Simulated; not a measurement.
Question: Neutral radium, [Rn] 7s2. Method: non-relativistic Kohn-Sham, exchange-only PBE, spin-polarised, spherical densities, point nucleus; computed with a radial shooting solver on a logarithmic mesh with Libxc functionals. Every spin shell is full or empty, so the densities are truly spherical. Functionals are evaluated on that one density, not self-consistently. Rank these orbital-free kinetic functionals by their error against the exact value of the orbitals, and give that value: Thomas-Fermi, von Weizsacker, TF + vW, TF + vW/9, APBEK, Pearson, LKT, PG1.

Answer: Exact: 23092.7 hartree. From best to worst, with 100 (|E| - |E exact|)/|E exact| (equal figures are ties): APBEK +0.06, TF + vW/9 -0.65, Pearson -0.79, Thomas-Fermi -4.46, PG1 +11.96, LKT +15.36, TF + vW +29.82, von Weizsacker -65.72.

Time and hardware: the run behind this took 0.56 s of wall time on one thread (processor not recorded).
